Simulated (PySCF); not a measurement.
How do the members of this family differ from one of them?

PySCF, CAM-B3LYP/def2-SVPD, density fitting, gas phase; each molecule at its own PBE0-D3(BJ)/def2-SVP geometry, one conformer. Singlet excitations by full TDDFT with frozen cores, triplets by Tamm–Dancoff TDDFT and ionisation energies by ΔSCF, from the lowest of the holes tried. 

Torsions of the conformers computed, which needn't be the lowest (atom-mapped SMILES):
- `[CH3:1][C:2]#[C:3][CH2:4][N:5]([CH3:6])[SiH3:7]`: C3–C4–N5–C6 69°
- `[CH3:1][N:2]([SiH3:3])[CH2:4][C:5]([F:6])([F:7])[F:8]`: C1–N2–C4–C5 -81°, N2–C4–C5–F6 62°
- `[CH3:1][N:2]([SiH3:3])[CH2:4][c:5]1[cH:6][cH:7][n:8][cH:9][cH:10]1`: C1–N2–C4–C5 -70°, N2–C4–C5–C6 -32°
- `[CH3:1][N:2]([SiH3:3])[CH2:4][CH2:5][C:6]#[N:7]`: C1–N2–C4–C5 80°, N2–C4–C5–C6 -69°
- `[CH3:1][N:2]([SiH3:3])[CH2:4][C:5]([CH3:6])([CH3:7])[CH3:8]`: C1–N2–C4–C5 92°, N2–C4–C5–C6 -57°
- `[CH2:1]=[C:2]([CH3:3])[CH2:4][N:5]([CH3:6])[SiH3:7]`: C1–C2–C4–N5 125°, C2–C4–N5–C6 -67°

Reference: `CC#CCN(C)[SiH3]`, with HOMO energy -7.89 eV, LUMO energy 1.08 eV, lowest singlet excitation 5.92 eV, lowest triplet excitation 5.33 eV, mean polarisability 95.9 au, dipole moment 1.16 D and vertical ionisation energy 8.44 eV.

Changes against it:

```
           molecule  Δ HOMO energy (eV)  Δ LUMO energy (eV)  Δ lowest singlet excitation (eV)  Δ lowest triplet excitation (eV)  Δ mean polarisability (au)  Δ dipole moment (D)  Δ vertical ionisation energy (eV)
    CN([SiH3])CCC#N               -0.20               -0.31                             -0.09                             +0.29                        -9.7                +2.20                              +0.25
CN([SiH3])CC(C)(C)C               +0.30               +0.04                             -0.10                             +0.31                       +13.0                -0.19                              -0.34
  C=C(C)CN(C)[SiH3]               +0.10               -0.04                             -0.21                             -1.01                        +2.1                -0.67                              -0.11
```

Rows whose labels were lost:

```csv
row,Δ HOMO energy (eV),Δ LUMO energy (eV),Δ lowest singlet excitation (eV),Δ lowest triplet excitation (eV),Δ mean polarisability (au),Δ dipole moment (D),Δ vertical ionisation energy (eV)
P,-0.42,-0.08,+0.24,+0.61,-21.5,+0.91,+0.53
Q,-0.22,-0.84,-0.81,-1.11,+25.8,+1.34,+0.16
```

**Question.** Which row belongs to which of `CN([SiH3])CC(F)(F)F` and `CN([SiH3])Cc1ccncc1`?

**Answer.** P = `CN([SiH3])CC(F)(F)F` and Q = `CN([SiH3])Cc1ccncc1`. P and Q are told apart most clearly by the mean polarisability (-21.5 against +25.8 au).

**Question.** Which row has the smallest HOMO–LUMO gap and which the largest, and does the HOMO or the LUMO shift more there?

**Answer.** Smallest, counted from the reference: Q, -0.62 eV (HOMO -0.22, LUMO -0.84), the larger shift being that of the LUMO. Largest: P, +0.34 eV (HOMO -0.42, LUMO -0.08), the larger shift being that of the HOMO.

Cost: 6 timed runs behind this (TDDFT CAM-B3LYP/def2-SVPD; inputs of 16 to 25 atoms) needed 76 s to 11 min of wall time each (median 3.2 min), on one thread of Arm Neoverse V1 or Arm Neoverse V2. The hosts were shared with other jobs, which can slow a run.
